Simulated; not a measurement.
`[OH][AlH][Zn][F]` + HCl → `[F][Zn][Cl]` + `[OH][AlH2]` at 500 K and 1 bar (cleavage of the Zn–Al bond).

Isolated molecules relaxed with PBE0-D4/def2-TZVP; ΔE leaves out vibrations. CBS: MP2 limit from def2 TZ/QZ plus the TZ coupled-cluster correction, frozen cores. This one scheme is used for every species. Scalar relativity is left out up to krypton. Each species was taken in one conformer, which may not be the lowest.

```json
{"species": "`[OH][AlH][Zn][F]`", "CCSD(T)/CBS energy (Eh)": "-2196.65987", "H − E (kJ/mol)": "99.9", "S (J/(mol·K))": "392.2"}
{"species": "HCl", "CCSD(T)/CBS energy (Eh)": "-460.38127", "H − E (kJ/mol)": "32.5", "S (J/(mol·K))": "201.9"}
{"species": "`[F][Zn][Cl]`", "CCSD(T)/CBS energy (Eh)": "-2338.03728", "H − E (kJ/mol)": "33.1", "S (J/(mol·K))": "300.1"}
{"species": "`[OH][AlH2]`", "CCSD(T)/CBS energy (Eh)": "-319.03157", "H − E (kJ/mol)": "95.7", "S (J/(mol·K))": "286.7"}
```

H − E and S are ideal-gas, rigid-rotor, harmonic terms from PBE0-D4/def2-TZVP, for one conformer and one mirror image of each species. 1 Eh = 2625.50 kJ/mol, R = 8.31446 J/(mol·K).

Question: By hand: ΔE, ΔH, ΔS and ΔG.

Answer: ΔE = (-2338.03728) + (-319.03157) − (-2196.65987) − (-460.38127) = -0.02771 Eh = -72.8 kJ/mol. Δ(H − E) = 33.1 + 95.7 − 99.9 − 32.5 = -3.6, so ΔH = -76.4 kJ/mol. ΔS = 300.1 + 286.7 − 392.2 − 201.9 = -7.3 J/(mol·K). ΔG = -76.4 − 500 × (-7.3)/1000 = -72.8 kJ/mol.

Question: By hand: the equilibrium constant, and the temperature at which ΔG would vanish if ΔH and ΔS stayed fixed.

Answer: log₁₀ K = −ΔG/(RT ln 10) = 7.6. ΔG = 0 at ΔH/ΔS = 10466 K, far beyond where these terms or the molecules hold.

The number of gas molecules stays the same, so ΔS is small and ΔH decides. A doubt of 5 kJ/mol in ΔE shifts log₁₀ K by 0.5 here. Other conformers and mirror images would add mixing entropy, several J/(mol·K) or more a flexible species. These are equilibria of isolated gas molecules and say nothing of rates. Largest T1 diagnostic: 0.016 (customary marks: 0.02 for closed shells, 0.045 for open ones).

Wall-clock times of runs on species here (2 to 6 atoms): PBE0-D4/def2-TZVP relaxation (4 runs), 0.65 to 54 s each; PBE0-D4/def2-TZVP vibrational analysis (4 runs), 1.5 to 97 s each. They ran on 2 to 4 threads of Arm Neoverse V1 (where recorded). Some hosts were shared, and the program was a development build.
